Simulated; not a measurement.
Pm III, configuration [Kr] 4d10 4f5.5 5s1.5 5p6 (fractional occupations, a model configuration). Calculated with a radial shooting solver on a logarithmic mesh with Libxc functionals: scalar-relativistic Kohn-Sham, SCAN, spin-polarised, spherical densities, finite nucleus; open shells are filled with parallel spins first (spin-orbit coupling, left out, can overturn this in heavy ions); meta-GGA in the generalised Kohn-Sham scheme; Fermi nuclear charge, rms radius 4.962 fm.

X-ray form factor f0, the Fourier transform of the density (f0(0) = 59):

sin(theta)/lambda (1/angstrom)  f0 (electrons)
0.05                                    58.254
0.1                                     56.184
0.15                                    53.208
0.2                                     49.813
0.25                                    46.395
0.3                                     43.194
0.4                                     37.719
0.5                                     33.300
0.6                                     29.595
0.8                                     23.776
1                                       19.824
1.25                                    16.715
1.5                                     14.515
2                                       10.734

The calculation behind this took 0.31 s of wall time on one thread (processor not recorded).
